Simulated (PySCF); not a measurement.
A series of related molecules.

All values: wB97X-D/def2-SVPD (PySCF) at PBE0-D3(BJ)/def2-SVP geometries, gas phase, one conformer each. Core orbitals are frozen in the response; Δα² is half the sum of the squared differences of the principal polarisabilities. Atoms past krypton carry effective core potentials. The calculation is non-relativistic apart from the core potentials, for arsenic too.

Problem. Rank by HOMO energy, highest first.
A. `[SH2]->[In]([Cl])([Cl])[Cl]` (In(H2S)Cl3)
B. `C[Te](C)->[In]([Cl])([Cl])[Cl]` (In(TeMe2)Cl3)
C. `[NH3]->[In]([Cl])([Cl])[Cl]` (In(NH3)Cl3)
D. `[OH2]->[In]([Cl])([Cl])[Cl]` (In(H2O)Cl3)

Solution. B (-9.69 eV), C (-10.67 eV), A (-10.89 eV), D (-11.03 eV).

Problem. Rank by dipole moment, lowest first.
A. `[Cl][In]([Cl])([Cl])<-[AsH3]` (In(AsH3)Cl3)
B. `[PH3]->[In]([Cl])([Cl])[Cl]` (In(PH3)Cl3)
C. `[SH2]->[In]([Cl])([Cl])[Cl]` (In(H2S)Cl3)
D. `[OH2]->[In]([Cl])([Cl])[Cl]` (In(H2O)Cl3)
E. `C[N](C)(C)->[In]([Cl])([Cl])[Cl]` (In(NMe3)Cl3)
F. `C[Te](C)->[In]([Cl])([Cl])[Cl]` (In(TeMe2)Cl3)

Solution. D (3.63 D), C (4.44 D), A (5.80 D), B (6.05 D), E (6.21 D), F (7.48 D).

Problem. Rank by polarisability anisotropy Δα, lowest first.
A. In(PH3)Cl3 (`[PH3]->[In]([Cl])([Cl])[Cl]`)
B. In(H2O)Cl3 (`[OH2]->[In]([Cl])([Cl])[Cl]`)
C. In(H2S)Cl3 (`[SH2]->[In]([Cl])([Cl])[Cl]`)
D. In(NMe3)Cl3 (`C[N](C)(C)->[In]([Cl])([Cl])[Cl]`)
E. In(NH3)Cl3 (`[NH3]->[In]([Cl])([Cl])[Cl]`)

Solution. A (0.22 Å³), D (0.70 Å³), C (0.99 Å³), E (2.26 Å³), B (3.19 Å³).

All values together:

```tsv
SMILES	change	formula	μ (D)	HOMO (eV)	LUMO (eV)	α (Å³)	Δα (Å³)	electrons	α per electron (Å³)	ΔSCF removal energy (eV)
[NH3]->[In]([Cl])([Cl])[Cl]	parent	Cl3H3InN	6.09	-10.67	-0.39	12.92	2.26	110	0.117	–
C[Te](C)->[In]([Cl])([Cl])[Cl]	donor: NH3 to TeMe2	C2H6Cl3InTe	7.48	-9.69	-0.55	21.27	3.18	170	0.125	9.76
[OH2]->[In]([Cl])([Cl])[Cl]	donor: NH3 to H2O	Cl3H2InO	3.63	-11.03	-0.88	12.30	3.19	110	0.112	11.45
C[N](C)(C)->[In]([Cl])([Cl])[Cl]	donor: NH3 to NMe3	C3H9Cl3InN	6.21	-10.61	-0.25	17.74	0.70	134	0.132	–
[SH2]->[In]([Cl])([Cl])[Cl]	donor: NH3 to H2S	Cl3H2InS	4.44	-10.89	-0.83	14.72	0.99	118	0.125	–
[PH3]->[In]([Cl])([Cl])[Cl]	donor: NH3 to PH3	Cl3H3InP	6.05	-10.70	-0.57	15.63	0.22	118	0.132	–
[Cl][In]([Cl])([Cl])<-[AsH3]	donor: NH3 to AsH3	AsCl3H3In	5.80	-10.65	-0.68	16.46	0.81	136	0.121	10.86
```

A dash marks a removal energy that wasn't run or isn't settled.

Problem. Give the shifts from the parent, `[NH3]->[In]([Cl])([Cl])[Cl]`.

Solution. 
| SMILES | change in μ (D) | change in HOMO (eV) | change in LUMO (eV) | change in mean α (Å³) |
| --- | --- | --- | --- | --- |
| C[Te](C)->[In]([Cl])([Cl])[Cl] | +1.39 | +0.98 | -0.16 | +8.35 |
| [OH2]->[In]([Cl])([Cl])[Cl] | -2.46 | -0.36 | -0.49 | -0.62 |
| C[N](C)(C)->[In]([Cl])([Cl])[Cl] | +0.12 | +0.06 | +0.14 | +4.82 |
| [SH2]->[In]([Cl])([Cl])[Cl] | -1.65 | -0.22 | -0.44 | +1.80 |
| [PH3]->[In]([Cl])([Cl])[Cl] | -0.04 | -0.03 | -0.18 | +2.71 |
| [Cl][In]([Cl])([Cl])<-[AsH3] | -0.29 | +0.02 | -0.29 | +3.54 |

Problem. How closely does the mean polarisability follow the number of electrons in this set?

Solution. The correlation coefficient is 0.96; α per electron runs from 0.112 to 0.132 Å³.

Run times: 7 timed runs behind this (TDDFT wB97X-D/def2-SVPD; inputs of 7 to 17 atoms) took 16 s to 9 min of wall time each (median 2.1 min), on one thread of Arm Neoverse V1 (where recorded). Some hosts were shared, so the times are rough.
